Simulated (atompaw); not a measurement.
LDA (PW92) PAW (atompaw) dataset for thulium (Tm), scalar-relativistic all-electron reference.

- Element: Tm
- Generator: atompaw 4.2.0.5
- Type: PAW
- Functional: LDA (PW92)
- Relativity: scalar-relativistic
- Frozen core: [Kr] 4d10
- Valence charge: 23
- Reference configuration: 4f12 5s2 5p6 5d1 6s2 6p0
- Partial waves: 5s (bound): rc 1.85 bohr; 6s (bound): rc 2.20 bohr; 5p (bound): rc 2.45 bohr; 6p (bound, empty): rc 2.85 bohr; 5d (bound): rc 2.85 bohr; 5d channel at 1.8 Ry: rc 2.85 bohr; 4f (bound): rc 0.75 bohr; 4f channel at 2.15 Ry: rc 0.75 bohr
- Local potential: bessel scheme, radius 2.85 bohr
- Core correction: smooth core density matched at 2.10 bohr
- Augmentation charge: besselshape compensation charge, radius 2.75 bohr; PAW radius 2.85 bohr; waves and projectors: custom polynom vanderbiltortho

Estimate the cutoffs (Ry, on a coarse ladder) from which the occupation-weighted sum of valence levels, in a spherical-Bessel basis at the reference potential, stays within 10 and 1 mRy of its value at 400 Ry.

over 300 Ry and over 300 Ry.

What does a ghost test show?

No extra level below or beside the all-electron valence levels (s, p, d, f tested).

Is the overlap operator S = 1 + Σ q|β⟩⟨β| positive definite (Bessel basis up to 400 Ry)?

Yes: its lowest eigenvalue is 0.64 (s channel).

Which valence shell sets the plane-wave cutoff?

4f: its level needs over 300 Ry to come within 1 mRy, against 18 Ry for 5p.

Run time: the atompaw run behind this took 43 s of wall time on one thread (processor not recorded).
